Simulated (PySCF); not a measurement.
COS, charge +1, doublet, geometry from GFN2-xTB (a state made from the parent by changing its charge; the spin is typed, not shown lowest).

Here is a job for PySCF.
```python
from pyscf import gto, scf, dft

mol = gto.Mole()
mol.atom = '''
    O    -0.00000000   -0.00000000   -1.68366881
    C    -0.00000000   -0.00000000   -0.55245407
    S     0.00000000    0.00000000    1.04900468
'''
mol.basis = 'def2-sv(p)'
mol.charge = 1
mol.spin = 1
mol.verbose = 4
mol.build()

mf = dft.UKS(mol)
mf.xc = 'b3lyp'
mf.kernel()
```

Question: What does this run give for the number of basis functions, nuclear repulsion energy, Mulliken (on the basis functions themselves) charges in atom order, <S^2>?

Answer: 
```
Property                                                                                Value
------------------------------------------------------------------  -------------------------
number of basis functions                                                                  46
nuclear repulsion energy                                                           78.9629 Eh
Mulliken (on the basis functions themselves) charges in atom order  O1 0.21, C2 0.25, S3 0.54
<S^2>                                                                                   0.759
```

These values belong to the state on which the SCF converged, which isn't shown to be the lowest.
